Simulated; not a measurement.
Calculated with an electronic-structure code (gas phase, PBE0-D4/def2-TZVP geometries, no zero-point term in ΔE). CBS: MP2 limit from def2 TZ/QZ plus the TZ coupled-cluster correction, frozen cores. DFT in def2-TZVPP. B3LYP here is the variant with VWN-RPA as its local correlation; programs differ in this. Scalar relativity is left out up to krypton. Each species was taken in one conformer, which may not be the lowest.

Consider the redistribution: `C[BH][ZnH]` + `O[SiH2]N[SiH3]` → `O[SiH2][BH][ZnH]` + `CN[SiH3]`.

```json
{"level": "PBE-D4", "ΔE (kJ/mol)": "155.1", "difference from CCSD(T)/CBS": "-14.1"}
{"level": "r2SCAN-D4", "ΔE (kJ/mol)": "168.8", "difference from CCSD(T)/CBS": "-0.4"}
{"level": "PBE0-D4", "ΔE (kJ/mol)": "159.5", "difference from CCSD(T)/CBS": "-9.7"}
{"level": "B3LYP-D4", "ΔE (kJ/mol)": "165.2", "difference from CCSD(T)/CBS": "-4.0"}
{"level": "ωB97X-V", "ΔE (kJ/mol)": "162.7", "difference from CCSD(T)/CBS": "-6.5"}
{"level": "ωB97M-V", "ΔE (kJ/mol)": "172.0", "difference from CCSD(T)/CBS": "2.8"}
{"level": "B2PLYP", "ΔE (kJ/mol)": "169.9", "difference from CCSD(T)/CBS": "0.7"}
{"level": "PBE", "ΔE (kJ/mol)": "154.4", "difference from CCSD(T)/CBS": "-14.8"}
{"level": "r2SCAN", "ΔE (kJ/mol)": "168.6", "difference from CCSD(T)/CBS": "-0.6"}
{"level": "PBE0", "ΔE (kJ/mol)": "158.9", "difference from CCSD(T)/CBS": "-10.3"}
{"level": "B3LYP", "ΔE (kJ/mol)": "164.2", "difference from CCSD(T)/CBS": "-5.0"}
{"level": "HF/def2-TZVPP", "ΔE (kJ/mol)": "167.6", "difference from CCSD(T)/CBS": "-1.6"}
{"level": "MP2/def2-TZVPP", "ΔE (kJ/mol)": "178.1", "difference from CCSD(T)/CBS": "8.9"}
{"level": "SCS-MP2/def2-TZVPP", "ΔE (kJ/mol)": "172.8", "difference from CCSD(T)/CBS": "3.6"}
{"level": "CCSD/def2-TZVPP", "ΔE (kJ/mol)": "166.3", "difference from CCSD(T)/CBS": "-2.9"}
{"level": "CCSD(T)/def2-TZVPP", "ΔE (kJ/mol)": "166.6", "difference from CCSD(T)/CBS": "-2.6"}
{"level": "HF/def2-QZVPP", "ΔE (kJ/mol)": "168.8", "difference from CCSD(T)/CBS": "-0.4"}
{"level": "MP2/def2-QZVPP", "ΔE (kJ/mol)": "180.0", "difference from CCSD(T)/CBS": "10.8"}
{"level": "SCS-MP2/def2-QZVPP", "ΔE (kJ/mol)": "174.8", "difference from CCSD(T)/CBS": "5.6"}
{"level": "HF/CBS(def2)", "ΔE (kJ/mol)": "169.0", "difference from CCSD(T)/CBS": "-0.2"}
{"level": "MP2/CBS(def2)", "ΔE (kJ/mol)": "180.7", "difference from CCSD(T)/CBS": "11.5"}
{"level": "CCSD/CBS(def2)", "ΔE (kJ/mol)": "168.9", "difference from CCSD(T)/CBS": "-0.3"}
{"level": "CCSD(T)/CBS", "ΔE (kJ/mol)": "169.2", "difference from CCSD(T)/CBS": "0"}
```

Largest T1 diagnostic among the species: 0.014.

From PBE to PBE0 (25 % exact exchange), in def2-TZVPP and without D4, ΔE moves by +4.4 kJ/mol.

Wall-clock times of runs on species here (8 to 11 atoms): PBE-D4/def2-TZVPP single point (4 runs), 1.9 to 4.6 s each on 2 to 4 threads; B3LYP-D4/def2-TZVPP single point (4 runs), 3.5 to 8 s each on 2 to 4 threads; wB97X-V/def2-TZVPP single point (4 runs), 5.5 to 12 s each on 2 to 4 threads; B97M-V/def2-TZVPP single point (2 runs), 11 s each on 2 threads; PBE0-D4/def2-TZVP relaxation (4 runs), 27 to 44 s each on 2 to 4 threads; PBE0-D4/def2-TZVP vibrational analysis (2 runs), 1.7 to 2.8 min each on 2 threads. They ran on Arm Neoverse V1 or Arm Neoverse V2 (where recorded). Some hosts were shared with other jobs. The program was a development build.
